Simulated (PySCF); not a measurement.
NICS in isomers of C8H11PSi.

Probes without a nucleus sit at each ring's centroid and 1 Å off its mean plane on both sides; NICS is minus the shielding there, NICSzz its component along the normal. Level: GIAO PBE0/pcSseg-1 (PySCF, non-relativistic, gas phase) on the GFN2-xTB geometries, one conformer each. Atom numbers follow the mapped SMILES.

**Question.** Order these rings by mean NICS(1)zz, lowest (most negative) first (ppm).
A. ring C2–C3–C4–P5–C6–C10 in `[SiH3:1][c:2]1[cH:3][cH:4][p:5][c:6]([CH:7]2[CH2:8][CH2:9]2)[cH:10]1`
B. ring C4–C5–C6–C7–C8–C9 in `[SiH3:1][P:2]1[CH2:3][c:4]2[cH:5][cH:6][cH:7][cH:8][c:9]2[CH2:10]1`
C. ring C2–C3–P4–C5–C6–C7 in `[SiH3:1][c:2]1[cH:3][p:4][cH:5][cH:6][c:7]1[CH:8]1[CH2:9][CH2:10]1`

**Answer.** B (-27.5), C (-25.9), A (-24.4).

```json
{"SMILES": "[SiH3]P1Cc2ccccc2C1", "ring": "6-membered carbocycle; formal bonds all aromatic", "NICS(0)": "-8.5", "NICS(1)": "-11.1", "NICS(1)zz": "-27.5", "HOMA": "1.00", "rms pucker (Å)": "0.00", "ring atoms with four or more neighbours": "0"}
{"SMILES": "[SiH3]c1cpccc1C1CC1", "ring": "6-membered ring with P; formal bonds all aromatic", "NICS(0)": "-6.9", "NICS(1)": "-10.6", "NICS(1)zz": "-25.9", "HOMA": "0.94", "rms pucker (Å)": "0.01", "ring atoms with four or more neighbours": "0"}
{"SMILES": "[SiH3]c1ccpc(C2CC2)c1", "ring": "6-membered ring with P; formal bonds all aromatic", "NICS(0)": "-6.5", "NICS(1)": "-10.1", "NICS(1)zz": "-24.4", "HOMA": "0.91", "rms pucker (Å)": "0.00", "ring atoms with four or more neighbours": "0"}
```

NICS(0) gives the same order. The isotropic NICS(1) gives the same order. HOMA uses Krygowski's 1993 parameters. NICS(1) and NICS(1)zz are means over the two faces.

Cost: 3 timed runs behind this (PBE0/pcSseg-1 NMR shielding; inputs of 21 atoms) needed 49 s to 2.7 min of wall time each, on one thread of Arm Neoverse N1 or Arm Neoverse V2 (where recorded). Some hosts were shared with other jobs.
